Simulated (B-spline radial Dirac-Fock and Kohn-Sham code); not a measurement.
These are calculated numbers from an atomic code on a B-spline grid; the model is Dirac-Fock energy differences between relaxed states, corrected for Breit and QED terms. Correlation energy is missing from these numbers.

**Question.** An atom or ion in its tabulated ground configuration has these computed binding energies (the last is its least bound level). Which is it?

```tsv
level	binding energy (eV)
K	30482.9
L1	6605.9
L2	6336.0
L3	6118.4
```

**Answer.** In³⁹⁺: Z = 49 with 10 electrons, [He] 2s2 2p6. The hydrogen-like estimate √(E/Ry) = 47.3 for the K level lies 1.7 below Z (screening lowers it, relativity raises it); the outermost level, at 6118.4 eV, fixes the charge.

**Question.** An atom or ion in its tabulated ground configuration has these computed binding energies (the last is its least bound level). Which is it?

```
level  binding energy (eV)
   1s             158834.7
   2s              38333.3
2p1/2              37473.3
2p3/2              30901.4
   3s              15444.1
   3p              13972.1
```

**Answer.** No⁸⁹⁺: Z = 102 with 13 electrons, [Ne] 3s2 3p1. The hydrogen-like estimate √(E/Ry) = 108.0 for the K level lies 6.0 above Z (screening lowers it, relativity raises it); the outermost level, at 13972.1 eV, fixes the charge.

**Question.** An atom or ion in its tabulated ground configuration has these computed binding energies (the last is its least bound level). Which is it?

```
level  binding energy (eV)
   2s               1228.9
2p1/2               1074.5
2p3/2               1051.2
   3s                172.2
3p1/2                122.7
3d3/2                37.35
3d5/2                37.02
```

**Answer.** Zn²⁺: Z = 30 with 28 electrons, [Ar] 3d10.

**Question.** An atom or ion in its tabulated ground configuration has these computed binding energies (the last is its least bound level). Which is it?

| level | binding energy (eV) |
| --- | --- |
| K | 70803.1 |
| L1 | 16363.1 |
| L2 | 15902.9 |
| L3 | 14678.5 |

**Answer.** Hf⁶²⁺: Z = 72 with 10 electrons, [He] 2s2 2p6. The hydrogen-like estimate √(E/Ry) = 72.1 for the K level lies 0.1 above Z (screening lowers it, relativity raises it); the outermost level, at 14678.5 eV, fixes the charge.
